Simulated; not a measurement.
C2H4Cl2Si: structure from calculated spectroscopic constants

These gas-phase data were calculated for one isomer of C2H4Cl2Si at r2SCAN-D4/def2-SVP (harmonic, unscaled wavenumbers; equilibrium rotational constants with average atomic masses):

```
rotational constants            : 2.766, 1.777, 1.089 GHz
all wavenumbers above 1500 cm⁻¹ : 3156, 3124, 3079, 3008
```

Candidates:

(1) `C=C[SiH](Cl)Cl`, a singlet
(2) `CC=[Si](Cl)Cl`, a singlet

**Question.** Which candidate do the data belong to?

**Answer.** Candidate (2). No mode falls between 2000 and 2380 cm⁻¹, where the Si–H stretch of (1) would stand.

The same quantities for all candidates:

```
     rotational constants (GHz)   wavenumbers above 1500 cm⁻¹  E above the lowest, r2SCAN-D4/def2-SVP (kcal/mol)
(1)         2.697, 1.938, 1.249  3224, 3132, 3120, 2269, 1659                                                0.0
(2)         2.766, 1.777, 1.089        3156, 3124, 3079, 3008                                               23.1
```

Harmonic stretches to hydrogen usually lie a few per cent above observed fundamentals. Each candidate is one conformer. Programs: an electronic-structure code.

Run times: 4 timed runs behind this (inputs of 9 atoms) took 49 s to 3.9 min of wall time each, on 2 threads of AMD EPYC (Zen 3). Launch command: `dft run input.yaml --threads 2 --pin off --max-ram 4350MiB --events-out events.jsonl --progress --plain --runs-dir runs`. The hosts were shared, and the program was a development build.
